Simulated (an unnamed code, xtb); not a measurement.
One start relaxed at several levels (xtb for GFN2-xTB, else the unnamed code in def2-TZVP; correlated levels with the program's default frozen cores; the unnamed code runs restricted): C2H6Si (intended: SMILES C=C[SiH3]), force-field geometry of the drawing.

```xyz
9

C     -0.0640     0.8559    -1.2635
C      0.0489     0.7320     0.0592
Si     0.0242    -0.9271     0.8716
H     -0.1738    -0.0154    -1.9020
H     -0.0469     1.8408    -1.7187
H      0.1576     1.6170     0.6775
H      1.2852    -1.1308     1.5996
H     -0.1305    -1.9834    -0.1402
H     -1.1006    -0.9891     1.8165
```
Charge 0, spin multiplicity 1.

MP2 started from a stationary point reached with B3LYP (VWN5)/def2-TZVP. Bonds are judged by distance (1.2 times the sum of covalent radii, 1.32 for bridging hydrogen, 1.5 where pieces are held stiffly; atoms across a flat four-ring of two O, N, S or halogen bridges, and doubly bridged s-block atoms, are not joined).

| level | first stationary point | lowering from it (kcal/mol) | final structure | point group | C–C bonds (Å) | C–Si bonds (Å) | C–H bonds (Å) | lowest mode (cm⁻¹) | rough cost (core-s, shared machine) |
|---|---|---|---|---|---|---|---|---|---|
| GFN2-xTB | minimum | 0.0 | same bonds | Cs | 1.324 | 1.881 | 1.079 to 1.085 | 83 | - |
| PBE | minimum | 0.0 | same bonds | Cs | 1.340 | 1.869 | 1.094 to 1.097 | 138 | 100 |
| B3LYP (VWN5) | minimum | 0.0 | same bonds | Cs | 1.332 | 1.866 | 1.085 to 1.089 | 141 | 200 |
| MP2 | minimum | 0.0 | same bonds | Cs | 1.340 | (withheld) | (withheld) | (withheld) | 300 (from a pre-relaxed start) |

Problem. Estimate the withheld MP2 entries.

Solution. 
- MP2, C–Si bonds (Å): 1.864
- MP2, C–H bonds (Å): 1.085 to 1.088
- MP2, lowest mode (cm⁻¹): 142
